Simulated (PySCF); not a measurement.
Ra(II) with different ligands

Computed with PySCF 2.14.0, PBE0, def2-SVP on the ligands, density fitting, scalar-relativistic core potentials, no spin-orbit coupling, vacuum. The metal has CRENBL with ECP78. Each complex is relaxed within the symmetry of a template of the same shape. Distances are means of the shortest metal–ligand contacts, charges and spins Mulliken's; removal energies are rigid, with the ligand's formal charge and no counterpoise, so too large; for an anion taken off a cation in vacuum most of it is the attraction of opposite charges, and multiply charged cations can part far more cheaply with an electron moved from ligand to metal.

```json
{"complex": "Ra(OCH3)2", "point group": "Cs", "M–first ligand (Å)": "2.357", "charge on M (e)": "1.19", "dipole (D)": "6.29", "HOMO–LUMO gap (eV)": "4.16", "removal of one first-named ligand (eV)": "7.79", "strongest infrared band, degenerate modes summed (cm⁻¹)": "–", "unstable modes (below −25 cm⁻¹)": "2 (soft)"}
{"complex": "RaF2", "point group": "C2v", "M–first ligand (Å)": "2.298", "charge on M (e)": "1.17", "dipole (D)": "7.77", "HOMO–LUMO gap (eV)": "5.86", "removal of one first-named ligand (eV)": "9.03", "strongest infrared band, degenerate modes summed (cm⁻¹)": "445", "unstable modes (below −25 cm⁻¹)": "0"}
{"complex": "Ra(BH4)2", "point group": "C2", "M–first ligand (Å)": "2.627", "charge on M (e)": "1.27", "dipole (D)": "6.84", "HOMO–LUMO gap (eV)": "5.95", "removal of one first-named ligand (eV)": "6.39", "strongest infrared band, degenerate modes summed (cm⁻¹)": "–", "unstable modes (below −25 cm⁻¹)": "2"}
{"complex": "Ra(SH)2", "point group": "C2, nearly planar", "M–first ligand (Å)": "2.948", "charge on M (e)": "0.96", "dipole (D)": "9.89", "HOMO–LUMO gap (eV)": "3.79", "removal of one first-named ligand (eV)": "7.07", "strongest infrared band, degenerate modes summed (cm⁻¹)": "247", "unstable modes (below −25 cm⁻¹)": "0"}
{"complex": "RaI2", "point group": "C2v", "M–first ligand (Å)": "3.232", "charge on M (e)": "1.13", "dipole (D)": "7.76", "HOMO–LUMO gap (eV)": "4.25", "removal of one first-named ligand (eV)": "6.04", "strongest infrared band, degenerate modes summed (cm⁻¹)": "145", "unstable modes (below −25 cm⁻¹)": "0"}
{"complex": "Ra(NH2)2", "point group": "C2v", "M–first ligand (Å)": "2.493", "charge on M (e)": "0.98", "dipole (D)": "5.88", "HOMO–LUMO gap (eV)": "3.41", "removal of one first-named ligand (eV)": "8.47", "strongest infrared band, degenerate modes summed (cm⁻¹)": "485", "unstable modes (below −25 cm⁻¹)": "0"}
```

Task: What does the calculation give for Ra(CH3)2?

Result: point group: C2v, M–first ligand (Å): 2.744, charge on M (e): 1.12, dipole (D): 6.84, HOMO–LUMO gap (eV): 3.18, removal of one first-named ligand (eV): 7.48, unstable modes (below −25 cm⁻¹): 2 (soft).
```xyz
9

Ra    0.0000    0.0000   -0.7440
C     2.1389    0.0000    0.9756
H     3.1400    0.0000    0.4971
H     2.1308    0.8797    1.6517
H     2.1308   -0.8797    1.6517
C    -2.1389    0.0000    0.9756
H    -3.1400    0.0000    0.4971
H    -2.1308   -0.8797    1.6517
H    -2.1308    0.8797    1.6517
```

Members with unstable modes aren't minima as they stand: saddle points kept by symmetry or, where the modes are soft, flat surfaces and noise. Moved off a saddle point of the template and relaxed again: Ra(OCH3)2, Ra(NH2)2. One start shape was tried for each, so a minimum needn't be the lowest isomer.

Time and hardware: 28 timed runs behind this (inputs of 3 to 11 atoms) took 0.2 s to 3.8 min of wall time each (median 14 s), on 2 threads of various Arm Neoverse processors. The hosts were shared with other jobs, which can slow a run.
